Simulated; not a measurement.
All-electron atom: Np+ in [Hg] 5f4 6p5.5 6d1 7s1 6f0.5 (fractional occupations, a model configuration). Calculated with a radial shooting solver on a logarithmic mesh with Libxc functionals: scalar-relativistic Kohn-Sham, r2SCAN, spin-polarised, spherical densities, finite nucleus; open shells are filled with parallel spins first (spin-orbit coupling, left out, can overturn this in heavy ions); meta-GGA in the generalised Kohn-Sham scheme; Fermi nuclear charge, rms radius 5.7436 fm.

Local quantities along the radius. ELF = 1/(1 + alpha^2) is the electron localisation function; alpha = (tau - tau_W)/tau_unif compares the Pauli kinetic energy density with that of the uniform gas (summed over spins). tau is taken from the large components.

```
   r/bohr * ELF (the largest magnitude, 0.999, reaches the edge; | marks zero)
 0.001533 |                                                      *
 0.002163 |                                                      *
 0.003076 |                                                      *
 0.004338 |                                                      *
 0.006169 |                                                     *
 0.008701 |                                                 *
  0.01237 |                                   *
  0.01745 |                  *
  0.02482 |                        *
    0.035 |                                      *
  0.04977 |                                    *
  0.07021 |                   *
  0.09983 |                               *
   0.1408 |                                   *
   0.2002 |                *
   0.2824 |                                    *
   0.4016 |                             *
   0.5665 |                   *
   0.8055 |                                  *
    1.145 |                    *
    1.616 |                             *
    2.297 |                     *
     3.24 |               *
    4.608 |         *
      6.5 *
    9.242 *
    13.04 *
    18.54 *
```

On this mesh the ELF has minima near r = 0.021, 0.070, 0.20, 0.48, 1.1 bohr, which separate the shells, and maxima near 0.042 (0.74), 0.12 (0.70), 0.34 (0.71), 0.81 (0.64), 1.6 (0.55), 3.9 (0.32).

Run time: the calculation behind this needed 0.43 s of wall time on one thread of Arm Neoverse N1. The host was shared with other jobs.
